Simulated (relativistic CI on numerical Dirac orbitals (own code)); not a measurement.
## Energy levels of Pa2+

Calculated at this level of theory: Dirac-Coulomb-Breit CI, KLI orbitals optimised for each configuration, model QED, valence Slater integrals scaled by 0.85, P86 correlation energy added to each configuration (own radial code, finite nucleus).

CI space (outside the closed core [Rn]): 5f²6d, 5f6d², 5f³, 6d³, 5f7s², 5f²7p, 6d²7s, 5f6d7p, 6d7s², 5f²6f, 5f7s7p, 5f²7d, 5f6d5g, 5f²8s, 5f6d7d, 6d²7p. Levels of other configurations are missing.

| No. | Configuration | Term | J | E (cm⁻¹) | % | Next component (%) | Landé g |
| --- | --- | --- | --- | --- | --- | --- | --- |
| 41 | 5f²6d | ⁴I | 15/2 | 12346.5 | 89 | 10 ²K | 1.185 |
| 42 | 5f6d² | ²F° | 7/2 | 12808.0 | 30 | 18 ²G° | 1.087 |
| 43 | 5f²6d | ²D | 3/2 | 12993.3 | 46 | 29 ⁴P | 1.092 |
| 44 | 5f²6d | ⁴G | 5/2 | 13069.5 | 60 | 19 ⁴F | 0.758 |
| 45 | 5f6d² | ⁴H° | 11/2 | 13418.9 | 74 | 13 ²I° | 1.101 |
| 46 | 5f³ | ⁴S° | 3/2 | 13481.9 | 24 | 19 5f6d² ⁴S° | 1.455 |
| 47 | 5f6d² | ⁴G° | 7/2 | 13530.6 | 40 | 24 5f³ ⁴G° | 1.046 |
| 48 | 5f²6d | ²G | 7/2 | 13588.0 | 46 | 20 ⁴H | 0.931 |
| 49 | 5f²6d | ⁴H | 13/2 | 13687.0 | 76 | 22 ²I | 1.191 |
| 50 | 5f6d² | ²H° | 9/2 | 13883.4 | 23 | 22 ²G° | 1.067 |
| 51 | 5f²6d | ⁴F | 5/2 | 14055.5 | 45 | 44 ²F | 0.967 |
| 52 | 5f6d² | ⁴D° | 5/2 | 14127.2 | 40 | 32 ²F° | 1.104 |
| 53 | 5f6d² | ⁴D° | 3/2 | 14132.5 | 78 | 8 ²P° | 1.232 |
| 54 | 5f²6d | ⁴H | 9/2 | 14474.7 | 27 | 23 ²H | 1.064 |
| 55 | 5f²6d | ⁴G | 7/2 | 14480.4 | 63 | 26 ⁴F | 1.061 |
| 56 | 5f²6d | ²H | 11/2 | 14890.7 | 68 | 21 ⁴G | 1.121 |
| 57 | 5f²6d | ⁴H | 9/2 | 15026.1 | 65 | 15 ⁴F | 1.047 |
| 58 | 5f²6d | ⁴D | 3/2 | 15088.9 | 56 | 28 ⁴F | 0.974 |
| 59 | 5f6d² | ²H° | 11/2 | 15128.4 | 41 | 30 5f³ ²H° | 1.101 |
| 60 | 5f²6d | ²K | 13/2 | 15192.6 | 89 | 6 ²I | 0.949 |
| 61 | 5f6d² | ²G° | 7/2 | 15585.2 | 20 | 17 ⁴F° | 1.067 |
| 62 | 5f6d² | ⁴I° | 15/2 | 15666.6 | 51 | 44 5f³ ⁴I° | 1.194 |
| 63 | 5f³ | ⁴I° | 9/2 | 15772.0 | 38 | 18 5f6d² ⁴I° | 0.895 |
| 64 | 5f²6d | ⁴F | 3/2 | 15892.9 | 45 | 21 ²D | 0.795 |
| 65 | 5f²6d | ²G | 7/2 | 15910.4 | 28 | 27 ⁴F | 1.065 |
| 66 | 5f6d² | ²F° | 5/2 | 15931.9 | 32 | 27 ⁴G° | 0.936 |
| 67 | 5f³ | ⁴I° | 9/2 | 16170.5 | 22 | 18 5f6d² ⁴G° | 1.043 |
| 68 | 5f6d² | ⁴H° | 13/2 | 16223.9 | 68 | 25 ²I° | 1.181 |
| 69 | 5f6d² | ²D° | 3/2 | 16288.5 | 20 | 19 ⁴D° | 1.234 |
| 70 | 5f6d² | ²S° | 1/2 | 16327.7 | 37 | 25 ⁴D° | 1.286 |
| 71 | 5f²6d | ⁴D | 5/2 | 16337.2 | 65 | 19 ²D | 1.266 |
| 72 | 5f²6d | ²P | 3/2 | 16654.2 | 51 | 18 ²D | 1.169 |
| 73 | 5f6d² | ²G° | 9/2 | 16686.2 | 31 | 27 ⁴G° | 1.161 |
| 74 | 5f6d² | ⁴D° | 1/2 | 16828.0 | 39 | 23 ²P° | 0.459 |
| 75 | 5f²6d | ⁴G | 9/2 | 16843.0 | 53 | 30 ²G | 1.166 |
| 76 | 5f6d² | ⁴D° | 7/2 | 17060.6 | 44 | 32 ²G° | 1.159 |
| 77 | 5f6d² | ²I° | 11/2 | 17091.6 | 69 | 15 ⁴H° | 0.968 |
| 78 | 5f²6d | ²D | 5/2 | 17120.4 | 40 | 26 ⁴P | 1.229 |
| 79 | 5f²6d | ⁴D | 1/2 | 17260.7 | 51 | 44 ²P | 0.390 |
| 80 | 5f²6d | ²G | 7/2 | 17365.7 | 25 | 24 ⁴D | 1.149 |
| 81 | 5f²6d | ⁴H | 11/2 | 17446.9 | 94 | 3 ²I | 1.127 |
| 82 | 5f²6d | ²G | 9/2 | 17506.9 | 40 | 32 ⁴G | 1.133 |
| 83 | 5f6d² | ⁴G° | 5/2 | 17528.8 | 57 | 16 ²F° | 0.788 |
| 84 | 5f6d² | ⁴D° | 5/2 | 17987.2 | 43 | 25 ²F° | 1.123 |
| 85 | 5f²6d | ⁴F | 7/2 | 17988.9 | 37 | 28 ⁴D | 1.218 |

Energies count from the lowest computed level; ° marks odd parity.

The mean weight of the leading LS term, summed over parents, in these 45 levels is 48 %, and that of the leading jj configuration (from the same eigenvectors) 47 %.

For a near-neutral ion this model can misplace configurations by up to about 10,000 cm⁻¹ (more where the count of f electrons changes) and terms by 10 to 25 % of their spread. Rates follow the energies as ν³ (E1, M1) or ν⁵ (E2), so they and the lifetimes can be off by large factors. The fine structure of a lone outer electron comes out too small, for d and f at times inverted, and misplaced configurations move strength between like terms.

LS names give the leading component of a level, which can be under half, so a name can repeat, a term be missing and a line seem to break the LS rules.

The run behind this needed 2.8 s of wall time on one thread (processor not recorded).
